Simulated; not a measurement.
(E)-2-bromo-1-fluoroprop-1-ene (C₃H₄BrF), SMILES C(=C(/C)Br)/F.

The structure is a stationary point at PBE0-D3(BJ)/def2-SVP.

Two levels are set side by side: PBE/def2-SVPD and PBE0/def2-SVPD. Energy differences of separate SCF runs at the same geometry; the states with an electron removed or added have multiplicity 2 and 2. Differences are taken from unrounded values.

| quantity | PBE |
|---|---|
| vertical ionisation energy (eV) | 9.04 |
| vertical singlet–triplet gap (eV) | 4.07 |

**Question.** These are the PBE values. What does PBE0 give? (Estimate from the structure and the level; the computed values follow.)

**Answer.** 
```
quantity                           PBE0  PBE minus PBE0
---------------------------------  ----  --------------
vertical ionisation energy (eV)    9.27           -0.23
vertical singlet–triplet gap (eV)  4.01            0.07
```
